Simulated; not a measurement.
Ts, configuration [Rn] 5f14 6d10 7s2 7p5 (a chosen configuration; the ground configuration is not known).

Calculated with a radial shooting solver on a logarithmic mesh with Libxc functionals: Dirac Kohn-Sham, PBE, spin-unpolarised, spherical densities, point nucleus; open shells fill j = l - 1/2 first.

Energy parts (eV):
total: -1465063.72
kinetic: 2315289.39
electron-nucleus: -4269301.95
Hartree: 510113.91
exchange-correlation: -21165.08

Orbitals (lengths in bohr, moments of r in powers of bohr; r(max) is where P^2 peaks; r(90%) holds 90 % of the orbital's charge):
orbital,occ.,eigenvalue (eV),<r^4>,<1/r>,r(90%),r(max),small-component weight
1s1/2,2,-219134.0,4.447e-08,222.5,0.0171,0.004490,2.37e-01
2s1/2,2,-45617.07,5.148e-06,60.61,0.0593,0.03120,5.92e-02
2p1/2,2,-44169.62,2.650e-06,59.92,0.0497,0.01965,5.92e-02
2p3/2,4,-29986.53,9.604e-06,30.31,0.0692,0.03281,4.26e-02
3s1/2,2,-12343.66,0.0001902,20.58,0.146,0.09106,2.07e-02
3p1/2,2,-11721.38,0.0001536,20.30,0.139,0.08270,2.07e-02
3p3/2,4,-8258.576,0.0003873,12.43,0.174,0.1080,1.57e-02
3d3/2,4,-7437.970,0.0002304,12.32,0.154,0.08130,1.56e-02
3d5/2,6,-6890.899,0.0002871,11.32,0.162,0.08723,1.47e-02
4s1/2,2,-3614.382,0.003572,8.579,0.301,0.2026,8.16e-03
4p1/2,2,-3323.165,0.003447,8.397,0.299,0.1974,8.03e-03
4p3/2,4,-2321.383,0.007565,5.744,0.364,0.2433,6.13e-03
4d3/2,4,-1917.955,0.007040,5.576,0.359,0.2293,5.89e-03
4d5/2,6,-1767.117,0.008406,5.216,0.375,0.2405,5.53e-03
4f5/2,6,-1239.687,0.006628,5.009,0.355,0.1953,5.17e-03
4f7/2,8,-1194.669,0.007193,4.875,0.362,0.2000,5.02e-03
5s1/2,2,-988.8609,0.05013,3.933,0.580,0.4018,3.17e-03
5p1/2,2,-859.3671,0.05451,3.792,0.593,0.4054,3.04e-03
5p3/2,4,-563.1578,0.1169,2.772,0.717,0.4898,2.26e-03
5d3/2,4,-389.3201,0.1478,2.576,0.763,0.5025,2.01e-03
5d5/2,6,-349.4853,0.1772,2.426,0.798,0.5248,1.87e-03
5f5/2,6,-141.3772,0.3157,2.091,0.924,0.5519,1.44e-03
5f7/2,8,-132.2520,0.3466,2.036,0.946,0.5634,1.39e-03
6s1/2,2,-206.1991,0.7695,1.783,1.15,0.7807,1.03e-03
6p1/2,2,-157.3413,0.9858,1.659,1.22,0.8152,9.18e-04
6p3/2,4,-88.0939,2.436,1.228,1.53,1.003,6.05e-04
6d3/2,4,-33.3141,5.909,0.9968,1.91,1.150,4.09e-04
6d5/2,6,-27.1110,7.807,0.9274,2.05,1.215,3.61e-04
7s1/2,2,-24.1323,22.64,0.7074,2.68,1.672,2.08e-04
7p1/2,2,-12.2005,48.63,0.5901,3.24,1.891,1.45e-04
7p3/2,3,-4.5237,235.0,0.3951,4.81,2.596,6.43e-05

The highest occupied level is 7p3/2 at -4.524 eV. The density falls to 0.001 e/bohr^3 at r = 4.89 bohr.

Run on one thread of a shared host, so times are rough (Arm Neoverse V2): 0.25 s of CPU time, 0.25 s wall, 15 iterations on 2728 mesh points.
